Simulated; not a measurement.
The nuclear charge of neutral bohrium is varied continuously with 107 electrons held in [Rn] 5f14 6d5 7s2. Method: scalar-relativistic Kohn-Sham, r2SCAN, spin-polarised, spherical densities, finite nucleus; open shells are filled with parallel spins first (spin-orbit coupling, left out, can overturn this in heavy ions); meta-GGA in the generalised Kohn-Sham scheme; Fermi nuclear charge, rms radius 5.97 fm (estimated from 0.836 A^(1/3) + 0.57 fm); computed with a radial shooting solver on a logarithmic mesh with Libxc functionals. By the Hellmann-Feynman theorem dE/dZ = E(electron-nucleus)/Z, the electronic potential at the nucleus (averaged over a nucleus of fixed radius). The scalar-relativistic energy here is not variational (the density holds large components alone), so the two differ by a part that grows with Z.

[
 {"Z": "106.75", "E (hartree)": "-41226.9460", "E(electron-nucleus)/Z (hartree)": "-1012.03", "HOMO": "6d", "e(HOMO) (eV)": "-3.548", "<r> HOMO (bohr)": "2.222"},
 {"Z": "107", "E (hartree)": "-41485.1709", "E(electron-nucleus)/Z (hartree)": "-1016.66", "HOMO": "6d", "e(HOMO) (eV)": "-5.704", "<r> HOMO (bohr)": "2.146"},
 {"Z": "107.25", "E (hartree)": "-41744.6043", "E(electron-nucleus)/Z (hartree)": "-1021.31", "HOMO": "7s", "e(HOMO) (eV)": "-7.747", "<r> HOMO (bohr)": "2.997"},
 {"Z": "107.5", "E (hartree)": "-42005.2515", "E(electron-nucleus)/Z (hartree)": "-1025.98", "HOMO": "7s", "e(HOMO) (eV)": "-9.794", "<r> HOMO (bohr)": "2.897"},
 {"Z": "107.75", "E (hartree)": "-42267.1179", "E(electron-nucleus)/Z (hartree)": "-1030.67", "HOMO": "7s", "e(HOMO) (eV)": "-11.947", "<r> HOMO (bohr)": "2.809"},
 {"Z": "108", "E (hartree)": "-42530.2093", "E(electron-nucleus)/Z (hartree)": "-1035.38", "HOMO": "7s", "e(HOMO) (eV)": "-14.200", "<r> HOMO (bohr)": "2.729"}
]

The central difference of E at Z = 107 is -1035.317 hartree, to compare with the third column; the second derivative is -19.3 hartree.

Run times: 6 timed runs behind this needed 0.32 to 0.34 s of wall time each (median 0.33 s), on one thread (processor not recorded).
